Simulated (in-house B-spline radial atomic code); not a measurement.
Successive ionisation energies of neptunium; each step leads to the configuration of the next row (after the last: [Ar] 3d10 4s2 4p4). NIST's values go from ground level to ground level; the uncertainty of those that are theory runs from under 0.1 % in few-electron ions to several per cent in heavy many-electron ones. Computed with a B-spline radial code for spherical atoms: non-relativistic Hartree-Fock, average of the configuration, point nuclei.

This level leaves out relativity, spin-orbit splitting included, which matters for heavy ions.

```tsv
ion	configuration	ionisation energy (eV)	tabulated value (eV)	computed minus tabulated (eV)	highest orbital	largest mean radius (bohr)
Np42+	[Kr] 4d10 4f5	2016.4	1990	26	4f	0.34066
Np43+	[Kr] 4d10 4f4	2091.3	2070	21	4f	0.33911
Np44+	[Kr] 4d10 4f3	2167.1	2140	27	4f	0.33756
Np45+	[Kr] 4d10 4f2	2244.0	2230	14	4f	0.33601
Np46+	[Kr] 4d10 4f1	?	?	?	?	?
Np47+	[Kr] 4d10	2689.2	2675	14	4d	0.33292
Np48+	[Kr] 4d9	?	?	?	?	?
Np49+	[Kr] 4d8	2833.1	2817	16	4d	0.33038
Np50+	[Kr] 4d7	2906.0	2894	12	4d	0.32911
Np51+	[Kr] 4d6	2979.5	2969	10	4d	0.32786
Np52+	[Kr] 4d5	3053.5	3041	13	4d	0.32661
Np53+	[Kr] 4d4	3128.2	3181	-53	4d	0.32537
Np54+	[Kr] 4d3	3203.4	3255	-52	4d	0.32414
Np55+	[Kr] 4d2	3279.2	3338	-59	4d	0.32292
Np56+	[Kr] 4d1	?	?	?	?	?
Np57+	[Ar] 3d10 4s2 4p6	3643.6	3718	-74	4p	0.32049
Np58+	[Ar] 3d10 4s2 4p5	3716.5	3792	-75	4p	0.31946
```

(1) Fill in the row of Np46+.

(2) Fill in the row of Np48+.

(3) Fill in the row of Np56+.

Answers

(1) ionisation energy (eV): 2321.9; tabulated value (eV): 2310; computed minus tabulated (eV): 12; highest orbital: 4f; largest mean radius (bohr): 0.33447.

(2) ionisation energy (eV): 2760.9; tabulated value (eV): 2745; computed minus tabulated (eV): 16; highest orbital: 4d; largest mean radius (bohr): 0.33165.

(3) ionisation energy (eV): 3355.7; tabulated value (eV): 3413; computed minus tabulated (eV): -57; highest orbital: 4d; largest mean radius (bohr): 0.3217.

Cost: 18 timed runs behind this took 0.04 to 0.08 s of wall time each (median 0.07 s), on one thread (processor not recorded).
